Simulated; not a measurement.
Task: The mean radii <r> (bohr) of the occupied orbitals of an atom or ion are listed with their occupations. All-electron calculation, non-relativistic Kohn-Sham, PBE, spin-polarised, spherical densities, point nucleus. Program: a radial shooting solver on a logarithmic mesh with Libxc functionals.

orbital  occ.      <r>
1s up       1  0.01302
1s down     1  0.01302
2s up       1  0.05403
2s down     1  0.05403
2p up       3  0.04544
2p down     3  0.04544
3s up       1   0.1322
3s down     1   0.1322
3p up       3   0.1247
3p down     3   0.1247
3d up       5   0.1071
3d down     5   0.1071
4s up       1   0.2713
4s down     1   0.2713
4p up       3   0.2679
4p down     3   0.2679
4d up       5   0.2585
4d down     5   0.2585
4f up       7   0.2367
4f down     7   0.2367
5s up       1   0.5245
5s down     1   0.5245
5p up       3   0.5349
5p down     3   0.5348
5d up       5   0.5587
5d down     5   0.5587
5f up       7   0.6161
5f down     7   0.6159
6s up       1    1.062
6s down     1    1.061
6p up       3    1.134
6p down     3    1.132
6d up       5    1.355
6d down     5    1.343
7s up       1    2.372
7p up       2    2.659

Name the element and its charge. Open shells, if any, are filled with parallel spins first.

Result: Z = 116, livermorium, charge +3: Lv3+ in [Rn] 5f14 6d10 7s1 7p2. The 1s radius gives Z: for a bare nucleus <r> = 1.5/Z, 0.01293 bohr for Z = 116, and screening makes it slightly larger (0.01302 here). The occupations add up to 113, and the charge is Z minus that.

Time and hardware: the run behind this needed 0.3 s (wall time) on one thread (processor not recorded).
